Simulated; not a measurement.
`N[SiH2]C(N)[SiH3]` + `CNBF` → `FBN[SiH3]` + `CC(N)[SiH2]N`  (redistribution)

Computed with an electronic-structure code on PBE0-D4/def2-TZVP structures; ΔE is electronic, products minus reactants. CCSD(T)/CBS adds triple-zeta CCSD(T) − MP2 to the extrapolated MP2 energy (def2 sets, frozen cores). This one scheme is used for every species. Functionals use def2-TZVPP. B3LYP here is the variant with VWN-RPA as its local correlation; programs differ in this. Each species was taken in one conformer, which may not be the lowest.

```tsv
level	ΔE (kJ/mol)	difference from CCSD(T)/CBS
r2SCAN-D4	-82.2	5.7
ωB97M-V	-84.9	3.0
r2SCAN	-82.4	5.5
B3LYP	-81.7	6.2
HF/def2-TZVPP	-96.5	-8.6
MP2/def2-TZVPP	-91.1	-3.2
SCS-MP2/def2-TZVPP	-90.7	-2.8
HF/def2-QZVPP	-97.2	-9.3
HF/CBS(def2)	-97.2	-9.3
CCSD/CBS(def2)	-89.9	-2.0
CCSD(T)/CBS	-87.9	0
```

Largest T1 diagnostic among the species: 0.012.

From PBE to PBE0 (25 % exact exchange), in def2-TZVPP and without D4, ΔE moves by −6.2 kJ/mol. In def2-TZVPP, CCSD(T) changes the Hartree–Fock value by +9.8 kJ/mol (the triples alone add +1.9 kJ/mol) and MP2 changes it by +5.4 kJ/mol.

CCSD(T)/CBS has its own doubt, a few kJ/mol and more with outer-core shells, so smaller differences from it don't rank the levels.

Wall-clock times of runs on species here (9 to 15 atoms): PBE0-D4/def2-TZVPP single point (4 runs), 1.6 to 8.5 s each on 2 to 4 threads, plus one NVIDIA H100 GPU for one of the runs; PBE0-D4/def2-TZVP vibrational analysis (2 runs), 58 s to 1.8 min each on 2 threads. They ran on various AMD EPYC, Arm Neoverse and Intel Xeon processors. The hosts and some GPUs were shared, and the program was a development build.
